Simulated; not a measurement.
Kinetic energies: the exact non-interacting value of the Kohn-Sham orbitals and orbital-free approximations, as 100 (|E| - |E exact|)/|E exact|, negative where the magnitude is too small. Species: W28+ [Kr] 4d10; Rf4+ [Rn] 5f14; Ga3+ [Ar] 3d10; K4+ [Ne] 3s2 3p3. Calculated with a radial shooting solver on a logarithmic mesh with Libxc functionals: non-relativistic Kohn-Sham, exchange-only PBE, spin-polarised, spherical densities, point nucleus. Every spin shell is full or empty, so the densities are truly spherical. Functionals are evaluated on that one density, not self-consistently.

exact (hartree): W28+ 14921.2; Rf4+ 34332.4; Ga3+ 1921.08; K4+ 593.899
Thomas-Fermi: W28+ -4.94; Rf4+ -4.23; Ga3+ -6.27; K4+ -7.05
TF + vW: W28+ +32.64; Rf4+ +28.17; Ga3+ +42.60; K4+ +51.25
TF + vW/9: W28+ -0.76; Rf4+ -0.63; Ga3+ -0.84; K4+ -0.57
TF + vW/5: W28+ +2.58; Rf4+ +2.25; Ga3+ +3.50; K4+ +4.61
LC94: W28+ -0.05; Rf4+ +0.04; Ga3+ -0.08; K4+ +0.14
revAPBEK: W28+ +0.13; Rf4+ +0.18; Ga3+ +0.24; K4+ +0.59
Perdew 92: W28+ -0.75; Rf4+ -0.62; Ga3+ -0.83; K4+ -0.55
Thakkar: W28+ -0.79; Rf4+ -0.84; Ga3+ -0.54; K4+ -0.12
Pearson: W28+ -0.97; Rf4+ -0.75; Ga3+ -1.26; K4+ -1.45
LKT: W28+ +17.02; Rf4+ +14.43; Ga3+ +23.12; K4+ +29.08
PG1: W28+ +13.32; Rf4+ +11.22; Ga3+ +18.31; K4+ +23.47
DePristo-Kress: W28+ -0.25; Rf4+ -0.19; Ga3+ -0.18; K4+ +0.06

Run times: 4 timed runs behind this needed 0.08 to 0.23 s of wall time each, on one thread (processor not recorded).
